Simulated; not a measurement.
Total energies of Ti(OH)(NMe2)3 (C6H19N3OTi) from the program at PBE0-D4/def2-TZVP, gas phase (1 Eh = 27.2114 eV = 2625.5 kJ/mol). The reference geometry is relaxed at PBE-D4/def2-SVP.

| state | geometry | energy (Eh) |
| --- | --- | --- |
| charge 0 singlet | reference | -1328.57166 |
| charge 1 doublet | reference | -1328.30430 |
| charge 1 doublet | relaxed at PBE-D4/def2-SVP | -1328.32296 |
| charge -1 doublet | reference | -1328.55130 |
| free Ti atom (triplet) | – | -849.14317 |
| free O atom (triplet) | – | -75.01860 |
| free H atom (doublet) | – | -0.50104 |
| free N atom (quartet) | – | -54.54382 |
| free C atom (triplet) | – | -37.80537 |

Single mean-field runs in def2-TZVP are fitted with def2-universal-jkfit.

Work out the vertical ionisation energy to the doublet.

E(charge 1 doublet) − E(charge 0 singlet) = -1328.30430 − (-1328.57166) = 0.26736 Eh = 7.28 eV. For comparison, −ε of the highest occupied level is 5.85 eV at this level, 1.43 eV less.

Work out the vertical electron affinity, to the doublet.

E(charge 0 singlet) − E(charge -1 doublet) = -1328.57166 − (-1328.55130) = -0.02036 Eh = -0.55 eV; negative, so the extra electron isn't bound. The basis lacks diffuse functions, which makes affinities too small.

Give the fundamental gap IE − EA, the Mulliken electronegativity (IE + EA)/2 and the hardness (IE − EA)/2.

From the values in Eh: IE − EA = 0.26736 − (-0.02036) = 0.28772 Eh = 7.83 eV; (IE + EA)/2 = 3.36 eV; (IE − EA)/2 = 3.91 eV. The HOMO–LUMO gap of the same run is 5.30 eV, 2.53 eV smaller than the fundamental gap.

How much does the charge 1 doublet relax, and what is the adiabatic ionisation energy?

Relaxation: -1328.30430 − (-1328.32296) = 0.01866 Eh = 0.51 eV. Adiabatic ionisation energy: 0.24870 Eh = 6.77 eV, without zero-point energy. 

What is the binding energy per atom against free atoms?

Atoms: 1 × (-849.14317) + 1 × (-75.01860) + 19 × (-0.50104) + 3 × (-54.54382) + 6 × (-37.80537) = -1324.14521 Eh. Binding: -1324.14521 − (-1328.57166) = 4.42645 Eh = 120.45 eV, or 4.01 eV for each of 30 atoms (no zero-point energy, no counterpoise term).

At PBE0-D4/def2-TZVP the highest occupied level of the charge -1 doublet lies above zero (up to 1.93 eV). By energy differences it is unbound by 0.55 eV (vertical, against the charge 0 singlet, at PBE0-D4/def2-TZVP) and held by the finite basis.

Run times: 4 timed runs behind this (PBE0-D4/def2-TZVP single point; inputs of 30 atoms) needed 5.5 to 8.5 s of wall time each, on one NVIDIA H100 GPU, with 2 threads of AMD EPYC 7R13. Launch command: `dft run in.yaml --threads 2 --pin off --events-out ev --progress --plain --max-ram 22528MiB --backend cuda --devices 0, --max-vram 18GiB`. The hosts and some GPUs were shared, so the times are rough. The program was a development build.
